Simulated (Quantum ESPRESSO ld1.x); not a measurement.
The run below uses ld1.x (Quantum ESPRESSO 7.5).

```
 &input
    zed=94.0,
    iswitch=1,
    rel=1,
    lsd=1,
    dft='PW',
    config='[Rn] 5f5',
    verbosity='high',
    prefix='ld1',
    max_out_wfc=37,
    file_charge='ld1.rho',
 /
```

Standard output:

```
     Program LD1 v.7.5 starts

     --------------------------- All-electron run ----------------------------

     scalar relativistic calculation

     atomic number is 94.00
     dft =PW   lsd =1 sic =0 latt =0  beta=0.20 tr2=1.0E-14
     Exchange-correlation= PW
                           (   1   4   0   0   0   0   0)
     mesh =2145 r(mesh) = 100.35413 a.u. xmin = -8.00 dx = 0.00800
     1 Ry =  13.60569312 eV, c = 137.03599908

     n l     nl                  e(Ry)          e(Ha)          e(eV)
     1 0     1S 1( 1.00)   -8992.381013987   -4496.190506993-122347.5765213
     2 0     2S 1( 1.00)   -1696.874469439    -848.437234720 -23087.1532994
     2 1     2P 1( 3.00)   -1398.496621759    -699.248310879 -19027.5158692
     3 0     3S 1( 1.00)    -432.825876118    -216.412938059  -5888.8960462
     3 1     3P 1( 3.00)    -350.506784414    -175.253392207  -4768.8877463
     4 0     4S 1( 1.00)    -113.043459250     -56.521729625  -1538.0346161
     4 1     4P 1( 3.00)     -86.191665381     -43.095832691  -1172.6973489
     3 2     3D 1( 5.00)    -281.677225036    -140.838612518  -3832.4138836
     5 0     5S 1( 1.00)     -26.898180253     -13.449090126   -365.9683861
     5 1     5P 1( 3.00)     -18.491422751      -9.245711376   -251.5886234
     4 2     4D 1( 5.00)     -60.082950282     -30.041475141   -817.4701835
     6 0     6S 1( 1.00)      -5.642145014      -2.821072507    -76.7652936
     5 2     5D 1( 5.00)      -9.897910936      -4.948955468   -134.6679388
     4 3     4F 1( 7.00)     -32.690383683     -16.345191842   -444.7753285
     6 1     6P 1( 3.00)      -3.585695970      -1.792847985    -48.7858790
     5 3     5F 1( 5.00)      -2.179008017      -1.089504009    -29.6469144
     1 0     1S 2( 1.00)   -8992.381198384   -4496.190599192-122347.5790302
     2 0     2S 2( 1.00)   -1696.872489618    -848.436244809 -23087.1263626
     2 1     2P 2( 3.00)   -1398.494821450    -699.247410725 -19027.4913747
     3 0     3S 2( 1.00)    -432.788338069    -216.394169034  -5888.3853150
     3 1     3P 2( 3.00)    -350.467917149    -175.233958575  -4768.3589302
     4 0     4S 2( 1.00)    -113.015310539     -56.507655269  -1537.6516334
     4 1     4P 2( 3.00)     -86.165669069     -43.082834534  -1172.3436511
     3 2     3D 2( 5.00)    -281.645894984    -140.822947492  -3831.9876165
     5 0     5S 2( 1.00)     -26.770104895     -13.385052447   -364.2258321
     5 1     5P 2( 3.00)     -18.328909745      -9.164454873   -249.3775213
     4 2     4D 2( 5.00)     -60.054466257     -30.027233129   -817.0826386
     6 0     6S 2( 1.00)      -5.450022953      -2.725011476    -74.1513398
     5 2     5D 2( 5.00)      -9.703067765      -4.851533883   -132.0169624
     4 3     4F 2( 7.00)     -32.650365334     -16.325182667   -444.2308511
     6 1     6P 2( 3.00)      -3.438055876      -1.719027938    -46.7771332
     5 3     5F 2( 0.00)      -1.983866121      -0.991933060    -26.9918736

     final scf error:  1.5E-15 reached in  30 iterations

     Etot =  -59110.169569 Ry,  -29555.084784 Ha, -804234.827599 eV
     Total magnetization:    5.00 Bohr mag.

     Ekin =   70267.136378 Ry,   35133.568189 Ha,  956033.094185 eV
     Encl = -150187.295182 Ry,  -75093.647591 Ha,-2043402.249213 eV
     Eh   =   21761.352217 Ry,   10880.676108 Ha,  296078.280205 eV
     Exc  =    -951.362982 Ry,    -475.681491 Ha,  -12943.952776 eV

     normalization and overlap integrals

     s(1S/1S) =  1.000000  <r> =   0.0132  <r2> =    0.0002  r(max) =   0.0078
     s(1S/2S) = -0.057231
     s(1S/3S) = -0.024971
     s(1S/4S) = -0.012732
     s(1S/5S) = -0.006467
     s(1S/6S) = -0.002931
     s(2S/2S) =  1.000000  <r> =   0.0554  <r2> =    0.0037  r(max) =   0.0467
     s(2S/3S) = -0.016523
     s(2S/4S) = -0.008005
     s(2S/5S) = -0.004017
     s(2S/6S) = -0.001815
     s(2P/2P) =  1.000000  <r> =   0.0520  <r2> =    0.0033  r(max) =   0.0401
     s(2P/3P) = -0.012354
     s(2P/4P) = -0.005711
     s(2P/5P) = -0.002745
     s(2P/6P) = -0.001121
     s(3S/3S) =  1.000000  <r> =   0.1432  <r2> =    0.0235  r(max) =   0.1322
     s(3S/4S) = -0.005962
     s(3S/5S) = -0.002871
     s(3S/6S) = -0.001286
     s(3P/3P) =  1.000000  <r> =   0.1480  <r2> =    0.0254  r(max) =   0.1354
     s(3P/4P) = -0.004867
     s(3P/5P) = -0.002246
     s(3P/6P) = -0.000910
     s(4S/4S) =  1.000000  <r> =   0.3093  <r2> =    0.1079  r(max) =   0.2943
     s(4S/5S) = -0.002112
     s(4S/6S) = -0.000921
     s(4P/4P) =  1.000000  <r> =   0.3343  <r2> =    0.1269  r(max) =   0.3162
     s(4P/5P) = -0.001691
     s(4P/6P) = -0.000668
     s(3D/3D) =  1.000000  <r> =   0.1347  <r2> =    0.0212  r(max) =   0.1109
     s(3D/4D) = -0.003580
     s(3D/5D) = -0.001465
     s(5S/5S) =  1.000000  <r> =   0.6389  <r2> =    0.4562  r(max) =   0.6094
     s(5S/6S) = -0.000617
     s(5P/5P) =  1.000000  <r> =   0.7211  <r2> =    0.5834  r(max) =   0.6762
     s(5P/6P) = -0.000439
     s(4D/4D) =  1.000000  <r> =   0.3464  <r2> =    0.1380  r(max) =   0.3188
     s(4D/5D) = -0.001235
     s(6S/6S) =  1.000000  <r> =   1.3933  <r2> =    2.1652  r(max) =   1.2824
     s(5D/5D) =  1.000000  <r> =   0.8426  <r2> =    0.8059  r(max) =   0.7624
     s(4F/4F) =  1.000000  <r> =   0.3405  <r2> =    0.1355  r(max) =   0.2760
     s(4F/5F) = -0.000623
     s(6P/6P) =  1.000000  <r> =   1.7029  <r2> =    3.2471  r(max) =   1.5291
     s(5F/5F) =  1.000000  <r> =   1.2817  <r2> =    1.9806  r(max) =   0.9848
     s(1S/1S) =  1.000000  <r> =   0.0132  <r2> =    0.0002  r(max) =   0.0078
     s(1S/2S) = -0.057232
     s(1S/3S) = -0.024972
     s(1S/4S) = -0.012730
     s(1S/5S) = -0.006485
     s(1S/6S) = -0.002902
     s(2S/2S) =  1.000000  <r> =   0.0554  <r2> =    0.0037  r(max) =   0.0467
     s(2S/3S) = -0.016524
     s(2S/4S) = -0.008004
     s(2S/5S) = -0.004028
     s(2S/6S) = -0.001797
     s(2P/2P) =  1.000000  <r> =   0.0520  <r2> =    0.0033  r(max) =   0.0401
     s(2P/3P) = -0.012355
     s(2P/4P) = -0.005711
     s(2P/5P) = -0.002755
     s(2P/6P) = -0.001097
     s(3S/3S) =  1.000000  <r> =   0.1431  <r2> =    0.0235  r(max) =   0.1322
     s(3S/4S) = -0.005962
     s(3S/5S) = -0.002879
     s(3S/6S) = -0.001273
     s(3P/3P) =  1.000000  <r> =   0.1480  <r2> =    0.0254  r(max) =   0.1354
     s(3P/4P) = -0.004867
     s(3P/5P) = -0.002254
     s(3P/6P) = -0.000890
     s(4S/4S) =  1.000000  <r> =   0.3093  <r2> =    0.1079  r(max) =   0.2943
     s(4S/5S) = -0.002117
     s(4S/6S) = -0.000911
     s(4P/4P) =  1.000000  <r> =   0.3343  <r2> =    0.1268  r(max) =   0.3162
     s(4P/5P) = -0.001697
     s(4P/6P) = -0.000654
     s(3D/3D) =  1.000000  <r> =   0.1347  <r2> =    0.0212  r(max) =   0.1109
     s(3D/4D) = -0.003580
     s(3D/5D) = -0.001472
     s(5S/5S) =  1.000000  <r> =   0.6378  <r2> =    0.4546  r(max) =   0.6094
     s(5S/6S) = -0.000613
     s(5P/5P) =  1.000000  <r> =   0.7194  <r2> =    0.5809  r(max) =   0.6762
     s(5P/6P) = -0.000432
     s(4D/4D) =  1.000000  <r> =   0.3464  <r2> =    0.1379  r(max) =   0.3188
     s(4D/5D) = -0.001240
     s(6S/6S) =  1.000000  <r> =   1.4030  <r2> =    2.1969  r(max) =   1.2824
     s(5D/5D) =  1.000000  <r> =   0.8406  <r2> =    0.8025  r(max) =   0.7624
     s(4F/4F) =  1.000000  <r> =   0.3404  <r2> =    0.1353  r(max) =   0.2760
     s(4F/5F) = -0.000615
     s(6P/6P) =  1.000000  <r> =   1.7259  <r2> =    3.3383  r(max) =   1.5414
     s(5F/5F) =  1.000000  <r> =   1.3106  <r2> =    2.0910  r(max) =   0.9848

     ------------------------ End of All-electron run ------------------------
```

Run on one thread of a shared host, so times are rough (Intel(R) Xeon(R) Processor @ 2.60GHz): 1 s of CPU time, 1.1 s wall, 30 iterations on 2145 mesh points.
